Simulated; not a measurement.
Reactions of `C[SiH](F)Cl`.

Calculated with an electronic-structure code (gas phase, PBE0-D4/def2-TZVP geometries, no zero-point term in ΔE). CCSD(T)/CBS adds triple-zeta CCSD(T) − MP2 to the extrapolated MP2 energy (def2 sets, frozen cores). This one scheme is used for every species. Functionals use def2-TZVPP. B3LYP here is the variant with VWN-RPA as its local correlation; programs differ in this. Triplets are unrestricted, without spin–orbit coupling. def2 core potentials past Kr. For Ge, I outer-core shells are correlated without core-valence functions, which leaves a few kJ/mol of doubt a bond. Scalar relativity is left out up to krypton. Each species was taken in one conformer, which may not be the lowest.

```tsv
reaction	PBE0-D4 (kJ/mol)	B3LYP-D4 (kJ/mol)	ωB97X-V (kJ/mol)	HF/CBS(def2) (kJ/mol)
`C[SiH](F)Cl` + `FC[SiH2]BS` → `FC[SiH](F)Cl` + `C[SiH2]BS`	8	8	9	8
`C[SiH](F)Cl` → `C[Si]F` + HCl	314	299	316	309
`C[SiH](F)Cl` + `CO[SiH2]S[SiH2]O` → `CO[SiH2]S[SiH2]OC` + `F[SiH2]Cl`	129	120	122	106
`C[SiH](F)Cl` → `CF` + `[SiH]Cl`	444	429	449	431
`C[SiH](F)Cl` + `C[SiH](Cl)I` → `F[SiH](Cl)Cl` + `C[SiH](C)I`	7	7	6	7
`C[SiH](F)Cl` → `C[Si]Cl` + H–F	337	331	352	353
`C[SiH](F)Cl` + HCl → `C[SiH](Cl)Cl` + H–F	36	46	45	60
`C[SiH](F)Cl` + `O=C=[N][Ge]([F])([F])[F]` → `C[Si](F)(Cl)N=C=O` + `[F][GeH]([F])[F]`	-74	-77	-70	-64
`C[SiH](F)Cl` → `[CH2]` (triplet) + `F[SiH2]Cl`	492	486	503	341
`C[SiH](F)Cl` + H–F → `C[SiH](F)F` + HCl	-40	-50	-49	-63
```

Task: Give the CCSD(T)/CBS values in the same order. (An estimate is asked.)

Result: Computed: 8, 307, 129, 448, 6, 336, 41, -71, 493, -46 kJ/mol.

Largest T1 diagnostic: 0.014, for `O=C=[N][Ge]([F])([F])[F]`.

Wall times of runs on species here (2 to 17 atoms): PBE0-D4/def2-TZVPP single point (22 runs), 0.15 to 6 s each on 2 to 4 threads, plus one NVIDIA H100 GPU for 3 of the runs; PBE0-D4/def2-TZVP vibrational analysis (18 runs), 1.2 s to 2.9 min each on 2 to 4 threads, plus one NVIDIA H100 GPU for one of the runs. They ran on various AMD EPYC, Arm Neoverse and Intel Xeon processors (where recorded). Some hosts and some GPUs were shared, so the times are rough. The program was a development build.
